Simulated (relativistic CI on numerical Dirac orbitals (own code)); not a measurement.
# Forbidden transitions in Ds LI

These numbers are calculated, not measured: Dirac-Coulomb-Breit CI, orbitals from a KLI potential per configuration, QED by a radiative potential, unscaled Slater integrals (own radial code, finite nucleus).

CI space (outside the closed core [Ar] 3d10 4s2): 4p6 4d10 4f14, 4p6 4d10 4f13 5s, 4p6 4d10 4f12 5s2, 4p6 4d10 4f13 5p, 4p6 4d10 4f12 5s 5p, 4p6 4d9 4f14 5s, 4p6 4d10 4f13 5d, 4p6 4d9 4f13 5s2, 4p6 4d10 4f12 5s 5d, 4p6 4d10 4f12 5p2, 4p6 4d10 4f13 5f, 4p6 4d9 4f13 5s 5p, 4p6 4d9 4f14 5p, 4p6 4d10 4f12 5p 5d, 4p6 4d10 4f13 6s, 4p6 4d10 4f13 5g, 4p6 4d8 4f14 5s2, 4p6 4d9 4f13 5s 5d, 4p6 4d9 4f13 5p2, 4p6 4d10 4f12 5d2, 4p5 4d10 4f13 5s2, 4p6 4d10 4f13 6p, 4p6 4d9 4f14 5d, 4p5 4d10 4f14 5s, 4p6 4d8 4f14 5s 5p, 4p6 4d9 4f13 5p 5d, 4p6 4d10 4f13 6d, 4p5 4d10 4f13 5s 5p, 4p6 4d9 4f14 5f, 4p6 4d10 4f13 6f, 4p6 4d8 4f14 5s 5d, 4p6 4d8 4f14 5p2, 4p6 4d9 4f13 5d2, 4p6 4d10 4f13 7s, 4p5 4d10 4f14 5p, 4p6 4d9 4f14 6s. Levels of other configurations are missing.

```csv
λ vac (nm),Lower,Upper,Type,A (s⁻¹),gf,Branching (%)
1.4501,4p6 4d10 4f14 1S_0 [1],4p6 4d10 4f12 5s2 3F_2 [29],E2,2.15e+05,3.40e-08,3.3
1.5612,4p6 4d10 4f13 5s 3F°_2 [4],4p6 4d10 4f12 5s 5p 3P°_0 [226],E2,3.85e+08,1.41e-05,4.5
1.6321,4p6 4d10 4f13 5s 3F°_4 [2],4p6 4d10 4f12 5s 5p 3P°_2 [131],E2,5.96e+08,1.19e-04,6.0
1.6461,4p6 4d10 4f13 5s 3F°_4 [2],4p6 4d10 4f12 5s 5p 3H°_6 [128],E2,8.11e+07,4.28e-05,5.5
1.6478,4p6 4d10 4f13 5s 1F°_3 [3],4p6 4d10 4f12 5s 5p 3F°_2 [129],E2,4.77e+08,9.71e-05,3.4
1.6486,4p6 4d10 4f13 5s 3F°_4 [2],4p6 4d10 4f12 5s 5p 3F°_4 [125],E2,4.14e+08,1.52e-04,6.2
1.6494,4p6 4d10 4f13 5s 3F°_3 [5],4p6 4d10 4f12 5s 5p 1F°_3 [168],E2,5.05e+08,1.44e-04,2.5
1.6512,4p6 4d10 4f13 5s 3F°_4 [2],4p6 4d10 4f12 5s 5p 3G°_4 [124],E2,1.88e+08,6.93e-05,3.5
1.6539,4p6 4d10 4f13 5s 1F°_3 [3],4p6 4d10 4f12 5s 5p 3G°_4 [124],E2,9.36e+08,3.45e-04,17.3
1.6585,4p6 4d10 4f13 5s 3F°_2 [4],4p6 4d10 4f12 5s 5p 5G°_3 [154],E2,3.35e+08,9.68e-05,2.0
2.2453,4p6 4d10 4f13 5s 3F°_2 [4],4p6 4d10 4f12 5s 5p 3P°_0 [93],E2,1.02e+08,7.71e-06,8.2
2.2999,4p6 4d10 4f13 5s 3F°_4 [2],4p6 4d10 4f12 5s 5p 3K°_6 [63],E2,5.39e+07,5.56e-05,3.8
2.3531,4p6 4d10 4f13 5s 3F°_4 [2],4p6 4d10 4f12 5s 5p 5I°_5 [49],E2,2.65e+07,2.42e-05,3.4
2.5701,4p6 4d10 4f13 5s 3F°_2 [4],4p6 4d10 4f12 5s 5p 3P°_0 [45],E2,1.02e+06,1.01e-07,6.6
3.6239,4p6 4d10 4f13 5p 3F_2 [9],4p6 4d10 4f12 5s2 1S_0 [30],E2,5.94e+04,1.17e-08,5.5
3.7060,4p6 4d10 4f13 5p 3D_3 [6],4p6 4d10 4f12 5s2 3P_1 [27],E2,3.22e+04,1.99e-08,n/a
3.7523,4p6 4d10 4f13 5p 3G_4 [7],4p6 4d10 4f12 5s2 1I_6 [26],E2,2.94e+04,8.08e-08,n/a
3.8925,4p6 4d10 4f13 5p 3G_4 [7],4p6 4d10 4f12 5s2 3H_5 [22],E2,1.68e+04,4.19e-08,3.2
4.3454,4p6 4d10 4f13 5p 3G_4 [7],4p6 4d10 4f12 5s2 3H_6 [15],E2,1.20e+02,4.43e-10,n/a
4.5395,4p6 4d10 4f13 5p 3F_2 [9],4p6 4d10 4f12 5s2 3P_0 [21],E2,1.06e+03,3.27e-10,n/a
4.8909,4p6 4d10 4f12 5s 5p 5G°_6 [31],4p6 4d10 4f12 5s 5p 5I°_8 [120],E2,2.32e+07,1.41e-04,22.3
4.8965,4p6 4d10 4f12 5s 5p 3K°_6 [63],4p6 4d10 4f12 5s 5p 3K°_8 [176],E2,1.44e+07,8.82e-05,13.9
4.9189,4p6 4d10 4f12 5s 5p 3D°_1 [40],4p6 4d10 4f12 5s 5p 3P°_0 [136],M1,6.53e+07,2.37e-05,5.7
4.9230,4p6 4d10 4f12 5s 5p 3F°_2 [43],4p6 4d10 4f12 5s 5p 3P°_0 [136],E2,2.82e+07,1.02e-05,2.5
5.0389,4p6 4d10 4f12 5s 5p 3K°_7 [69],4p6 4d10 4f12 5s 5p 3K°_8 [176],E2,9.33e+06,6.04e-05,9.0
5.0389,4p6 4d10 4f12 5s 5p 3K°_7 [69],4p6 4d10 4f12 5s 5p 3K°_8 [176],M1,6.40e+07,4.14e-04,61.9
5.0427,4p6 4d10 4f12 5s 5p 3I°_7 [33],4p6 4d10 4f12 5s 5p 5I°_8 [120],E2,9.55e+06,6.19e-05,9.2
5.0427,4p6 4d10 4f12 5s 5p 3I°_7 [33],4p6 4d10 4f12 5s 5p 5I°_8 [120],M1,6.37e+07,4.13e-04,61.2
5.0446,4p6 4d10 4f12 5s 5p 3H°_6 [70],4p6 4d10 4f12 5s 5p 3K°_8 [176],E2,1.48e+07,9.60e-05,14.3
5.0564,4p6 4d10 4f12 5s 5p 3H°_6 [34],4p6 4d10 4f12 5s 5p 5I°_8 [120],E2,7.47e+06,4.87e-05,7.2
27.496,4p6 4d10 4f12 5s2 3H_6 [15],4p6 4d10 4f12 5s2 1I_6 [26],M1,1.06e+05,1.56e-05,n/a
28.367,4p6 4d10 4f12 5s2 3P_1 [27],4p6 4d10 4f12 5s2 1S_0 [30],M1,1.03e+06,1.24e-05,94.4
31.837,4p6 4d10 4f12 5s2 3F_3 [24],4p6 4d10 4f12 5s2 3F_2 [29],M1,4.79e+05,3.64e-05,7.3
32.309,4p6 4d10 4f12 5s2 1D_2 [20],4p6 4d10 4f12 5s2 3P_1 [27],M1,1.94e+05,9.09e-06,n/a
34.919,4p6 4d10 4f12 5s2 3H_5 [22],4p6 4d10 4f12 5s2 3H_4 [28],M1,5.35e+05,8.80e-05,2.2
35.276,4p6 4d10 4f13 5s 3F°_4 [2],4p6 4d10 4f13 5s 3F°_3 [5],M1,3.16e+05,4.12e-05,n/a
36.557,4p6 4d10 4f13 5s 1F°_3 [3],4p6 4d10 4f13 5s 3F°_3 [5],M1,1.13e+04,1.59e-06,n/a
37.349,4p6 4d10 4f12 5s2 3H_6 [15],4p6 4d10 4f12 5s2 3H_5 [22],M1,4.66e+05,1.07e-04,88.3
37.684,4p6 4d10 4f13 5s 1F°_3 [3],4p6 4d10 4f13 5s 3F°_2 [4],M1,3.08e+05,3.27e-05,100.0
38.863,4p6 4d10 4f12 5s2 3P_2 [25],4p6 4d10 4f12 5s2 3F_2 [29],M1,2.07e+05,2.34e-05,3.1
39.719,4p6 4d10 4f12 5s2 3F_4 [18],4p6 4d10 4f12 5s2 3H_5 [22],M1,1.55e+04,4.04e-06,2.9
49.009,4p6 4d10 4f12 5s2 3P_0 [21],4p6 4d10 4f12 5s2 3P_1 [27],M1,8.49e+04,9.17e-06,n/a
1006.8,4p6 4d10 4f13 5s 3F°_4 [2],4p6 4d10 4f13 5s 1F°_3 [3],M1,1.18e+01,1.26e-06,n/a
```

Terms are leading LS components. Brackets give the number of a level in order of energy, since labels repeat. The list gives strong lines, with weight on those to low levels, among the lowest 400 of 4990 levels, so that lines to higher ones, which can be the strongest, are missing. Levels whose partners in the same complex of configurations lie outside the list can be far off, and so can their lines. Rates are taken at the computed energies, electric ones in the length gauge.

At this charge energies of transitions that change n are usually good to better than 1 %, and those within a shell (Δn = 0) to a few per cent.

Q: From the table, what is the radiative lifetime of 4p6 4d10 4f12 5s 5p 5I°_8?

A: The listed rates from this level add up to about 1.04e+08 s⁻¹, 100 % of its decay; with all channels τ = 9.60e-09 s.

LS names give the leading component of a level, which can be under half, so a name can repeat, a term be missing and a line seem to break the LS rules.

The calculation behind this took 6.9 s of wall time on one thread (processor not recorded).
